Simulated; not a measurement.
## MP2, SCS-MP2 and SOS-MP2 from spin components

System: CCl3, charge +1, singlet, geometry from GFN2-xTB (a state made from the parent by changing its charge). Level: MP2/6-311G** run with an electronic-structure code. Sums are taken with unrounded values, so a last digit can differ.

The program was given this input:
Input:
```yaml
crystal:
  periodic: [false, false, false]
  atoms:
    - {symbol: Cl, position_ang: [-1.08106868, -1.25957903, 0.05118236]}
    - {symbol: C, position_ang: [0.00050238, 0.00065209, 0.02519789]}
    - {symbol: Cl, position_ang: [1.63183799, -0.30694257, -0.02755882]}
    - {symbol: Cl, position_ang: [-0.55094662, 1.56629146, -0.03251692]}
basis:
  gaussian:
    orbitals: 6-311G__.json
total_charge: 1
magnetization: {spin_polarized: false}
correlation: {method: mp2}
```
The basis file holds 6-311G** in the JSON format of the Basis Set Exchange.

It gave an SCF energy of -1416.027814 Eh, a same-spin correlation energy of -0.152019 Eh and an opposite-spin one of -0.404744 Eh.

Question: Work out the MP2, SCS-MP2 (6/5 and 1/3) and SOS-MP2 (1.3 and 0) correlation and total energies.

Answer: MP2: -0.404744 + (-0.152019) = -0.556763 Eh, total -1416.584577 Eh, as the program printed. SCS-MP2: 1.2 × (-0.404744) + (-0.152019)/3 = -0.536366 Eh, total -1416.564180 Eh. SOS-MP2: 1.3 × (-0.404744) = -0.526167 Eh, total -1416.553981 Eh. Opposite spins carry 73 % of the MP2 correlation; same-spin pairs are already kept apart by exchange.
